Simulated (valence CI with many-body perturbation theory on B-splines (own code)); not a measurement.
No⁶⁹⁺: electric-dipole lines

Level of theory: configuration interaction combined with many-body perturbation theory (CI+MBPT): five valence electrons over a frozen Dirac-Fock core [Ar] 3d10, a basis of 11 s, 11 p, 10 d, 8 f, 5 g, 2 h functions for each j, with the one-electron correlation potential Σ1, the two-electron term Σ2, the three-electron term Σ3, Breit, model QED; selected CI, second order for the rest, scaled by the run's own slope (own B-spline code, finite nucleus).

The last digits are not significant, and no measured levels were compared; by estimate large intervals hold to a few tenths of a per cent, small ones and those within an open d or f shell to about a per cent. Among the levels kept, up to 2200 cm⁻¹ of a level comes from second order outside the variational space, and about a tenth of that is noise between levels of different J, which matters for small intervals.

Lines 1 to 50 of 554 in falling wavelength, among levels below 1617.0 eV, chosen from the strongest by gf and those to the six lowest levels. Wavelengths and rates use the calculated energies. Electric multipoles are in the length gauge, E1 and E2 with the static RPA response of the core. Weak lines are less certain than strong ones. Lines between different terms over intervals too small for the method are left out, as are lines whose strength nearly cancels. Where a level lies close to another of its J and parity, the split of strength between their lines is uncertain. The highest levels of a list are the least certain.

Levels are named by their leading jj configuration (3d3/2^4 stands for four electrons in 3d with j = 3/2), which in mixed levels can hold well under half, so a name can repeat and another be missing. Letters in brackets count levels of one name in rising energy.

```
λ vac (nm)                               Upper                               Lower   A (s⁻¹)  log gf  Branch %
     8.294          (4s 4p1/2^2 4d3/2^2) J=5/2          (4s^2 4p1/2 4d3/2^2) J=3/2  2.01e+10   -0.90       8.6
     7.905      (4s 4p1/2^2 4p3/2 4d3/2) J=7/2  (4s^2 4p1/2 4p3/2 4d3/2) J=5/2 [b]  2.21e+10   -0.78      14.3
     7.793      (4s 4p1/2^2 4d3/2 4d5/2) J=9/2  (4s^2 4p1/2 4p3/2 4f5/2) J=7/2 [b]  1.77e+10   -0.79       4.7
     7.642      (4s 4p1/2 4p3/2^2 4d3/2) J=9/2          (4s^2 4p3/2^2 4d3/2) J=7/2  2.87e+10   -0.60       0.8
     7.393          (4s 4p1/2^2 4d3/2^2) J=1/2          (4s^2 4p1/2 4d3/2^2) J=1/2  6.34e+10   -0.98      24.8
     7.371      (4s 4p1/2^2 4p3/2 4f5/2) J=9/2  (4s^2 4p1/2 4p3/2 4f5/2) J=7/2 [c]  3.35e+10   -0.56       1.5
     7.338      (4s 4p1/2^2 4p3/2 4d5/2) J=9/2      (4s^2 4p1/2 4p3/2 4d5/2) J=9/2  2.44e+10   -0.71      35.3
     7.253     (4s 4p1/2^2 4p3/2 4f7/2) J=11/2     (4s^2 4p1/2 4p3/2 4f7/2) J=11/2  2.74e+10   -0.59       4.2
     7.197  (4s 4p1/2^2 4p3/2 4d5/2) J=7/2 [a]  (4s^2 4p1/2 4p3/2 4d5/2) J=5/2 [b]  2.14e+10   -0.88       1.2
     7.162          (4s 4p1/2^2 4d5/2^2) J=9/2          (4s^2 4p1/2 4d5/2^2) J=9/2  2.90e+10   -0.65       1.0
     7.141          (4s 4p1/2^2 4p3/2^2) J=5/2          (4s^2 4p1/2 4p3/2^2) J=5/2  2.76e+10   -0.90       1.4
     7.100  (4s 4p1/2^2 4p3/2 4f7/2) J=9/2 [a]  (4s^2 4p1/2 4p3/2 4f7/2) J=9/2 [b]  2.25e+10   -0.77       2.7
     7.083          (4s 4p1/2^2 4d5/2^2) J=9/2          (4s^2 4p1/2 4d5/2^2) J=7/2  4.71e+10   -0.45       1.7
     7.050  (4s 4p1/2^2 4p3/2 4f7/2) J=9/2 [a]  (4s^2 4p1/2 4p3/2 4f7/2) J=7/2 [b]  2.46e+10   -0.74       3.0
     7.020          (4s 4p1/2^2 4d3/2^2) J=3/2          (4s^2 4p1/2 4d3/2^2) J=5/2  5.66e+10   -0.78      26.3
     6.993      (4s 4p1/2^2 4p3/2 4f5/2) J=9/2      (4s^2 4p1/2 4p3/2 4f5/2) J=9/2  3.20e+10   -0.63       1.5
     6.984     (4s 4p1/2^2 4p3/2 4f7/2) J=11/2  (4s^2 4p1/2 4p3/2 4f7/2) J=9/2 [a]  5.07e+10   -0.35       7.9
     6.979  (4s 4p1/2^2 4d3/2 4d5/2) J=7/2 [a]      (4s^2 4p1/2 4d3/2 4d5/2) J=5/2  1.94e+10   -0.95       2.5
     6.973          (4s 4p1/2^2 4d5/2^2) J=5/2          (4s^2 4p1/2 4d5/2^2) J=5/2  3.89e+10   -0.77       1.5
     6.951      (4s 4p1/2^2 4p3/2 4d5/2) J=9/2  (4s^2 4p1/2 4p3/2 4d5/2) J=7/2 [a]  4.45e+10   -0.49      64.3
     6.924          (4s 4p1/2^2 4d5/2^2) J=5/2          (4s^2 4p1/2 4d5/2^2) J=3/2  4.49e+10   -0.71       1.7
     6.920  (4s 4p1/2^2 4p3/2 4d5/2) J=5/2 [a]  (4s^2 4p1/2 4p3/2 4d5/2) J=5/2 [a]  3.45e+10   -0.83       1.6
     6.902  (4s 4p1/2^2 4p3/2 4f7/2) J=7/2 [a]  (4s^2 4p1/2 4p3/2 4f7/2) J=5/2 [a]  3.60e+10   -0.69       1.8
     6.900  (4s 4p1/2^2 4p3/2 4f7/2) J=9/2 [a]  (4s^2 4p1/2 4p3/2 4f7/2) J=7/2 [a]  2.22e+10   -0.80       2.7
     6.895  (4s 4p1/2^2 4p3/2 4f7/2) J=7/2 [a]  (4s^2 4p1/2 4p3/2 4f7/2) J=7/2 [a]  2.65e+10   -0.82       1.3
     6.875  (4s 4p1/2^2 4d3/2 4d5/2) J=5/2 [a]      (4s^2 4p1/2 4d3/2 4d5/2) J=5/2  3.01e+10   -0.89       2.9
     6.873      (4s 4p1/2^2 4p3/2 4d3/2) J=7/2      (4s^2 4p1/2 4p3/2 4d3/2) J=7/2  3.56e+10   -0.70      23.1
     6.873  (4s 4p1/2^2 4d3/2 4d5/2) J=7/2 [a]      (4s^2 4p1/2 4d3/2 4d5/2) J=7/2  3.48e+10   -0.71       4.4
     6.872  (4s 4p1/2^2 4p3/2 4d3/2) J=5/2 [a]  (4s^2 4p1/2 4p3/2 4d3/2) J=5/2 [a]  3.43e+10   -0.84      22.8
     6.868      (4s 4p1/2^2 4p3/2 4f7/2) J=3/2  (4s^2 4p1/2 4p3/2 4f7/2) J=5/2 [b]  5.95e+10   -0.77       8.2
     6.860  (4s 4p1/2^2 4p3/2 4f5/2) J=7/2 [a]  (4s^2 4p1/2 4p3/2 4f5/2) J=7/2 [a]  1.96e+10   -0.96       1.0
     6.859  (4s 4p1/2^2 4p3/2 4f5/2) J=7/2 [a]  (4s^2 4p1/2 4p3/2 4f5/2) J=5/2 [a]  2.33e+10   -0.88       1.2
     6.829          (4s 4p1/2^2 4p3/2^2) J=5/2          (4s^2 4p1/2 4p3/2^2) J=3/2  3.91e+10   -0.78       2.0
     6.821            (4s 4p1/2 4p3/2^3) J=5/2                (4s^2 4p3/2^3) J=3/2  4.26e+10   -0.75       0.6
     6.804  (4s 4p1/2^2 4p3/2 4d5/2) J=5/2 [a]  (4s^2 4p1/2 4p3/2 4d5/2) J=3/2 [a]  4.41e+10   -0.74       2.0
     6.798          (4s 4p1/2^2 4d5/2^2) J=1/2          (4s^2 4p1/2 4d5/2^2) J=1/2  9.20e+10   -0.89       3.5
     6.797      (4s 4p1/2^2 4d3/2 4d5/2) J=9/2      (4s^2 4p1/2 4d3/2 4d5/2) J=9/2  3.74e+10   -0.59       9.9
     6.791  (4s 4p1/2^2 4p3/2 4d5/2) J=7/2 [b]  (4s^2 4p1/2 4p3/2 4d5/2) J=5/2 [b]  2.04e+10   -0.95       0.3
     6.772  (4s 4p1/2^2 4d3/2 4d5/2) J=5/2 [a]      (4s^2 4p1/2 4d3/2 4d5/2) J=7/2  2.69e+10   -0.96       2.6
     6.728      (4s 4p1/2^2 4p3/2 4d5/2) J=1/2  (4s^2 4p1/2 4p3/2 4d5/2) J=3/2 [b]  7.36e+10   -1.00       4.6
     6.697  (4s 4p1/2^2 4p3/2 4f7/2) J=5/2 [a]  (4s^2 4p1/2 4p3/2 4f7/2) J=7/2 [a]  2.57e+10   -0.98       2.2
     6.689          (4s 4p1/2^2 4d3/2^2) J=5/2          (4s^2 4p1/2 4d3/2^2) J=5/2  5.05e+10   -0.69      21.6
     6.681  (4s 4p1/2 4p3/2^2 4d3/2) J=5/2 [c]          (4s^2 4p3/2^2 4d3/2) J=5/2  2.94e+10   -0.93       0.2
     6.676  (4s 4p1/2^2 4p3/2 4f5/2) J=7/2 [b]  (4s^2 4p1/2 4p3/2 4f5/2) J=7/2 [c]  2.36e+10   -0.90       0.4
     6.673  (4s 4p1/2 4p3/2^2 4d3/2) J=7/2 [c]          (4s^2 4p3/2^2 4d3/2) J=7/2  4.78e+10   -0.59       0.3
     6.672  (4s 4p1/2^2 4p3/2 4d5/2) J=3/2 [b]      (4s^2 4p1/2 4p3/2 4d5/2) J=1/2  3.86e+10   -0.99       0.6
     6.638          (4s 4p1/2^2 4p3/2^2) J=1/2          (4s^2 4p1/2 4p3/2^2) J=1/2  8.84e+10   -0.93       1.9
     6.602  (4s 4p1/2^2 4p3/2 4d5/2) J=3/2 [b]  (4s^2 4p1/2 4p3/2 4d5/2) J=3/2 [b]  5.18e+10   -0.87       0.8
     6.580          (4s 4p1/2^2 4d5/2^2) J=3/2          (4s^2 4p1/2 4d5/2^2) J=5/2  7.31e+10   -0.72       1.6
     6.541  (4s 4p1/2^2 4p3/2 4d5/2) J=3/2 [a]  (4s^2 4p1/2 4p3/2 4d5/2) J=5/2 [a]  6.24e+10   -0.80       1.6
```

How does gf follow from A for the line at 7.100 nm?

gf = 1.4992 × (2J+1)_upper × A / σ², with σ = 1408360 cm⁻¹ and 2J+1 = 10: gf = 0.170.

Run time: the run behind this took 5.2 min of wall time on one thread of Arm Neoverse V1. The host was shared with other jobs, which can slow a run.
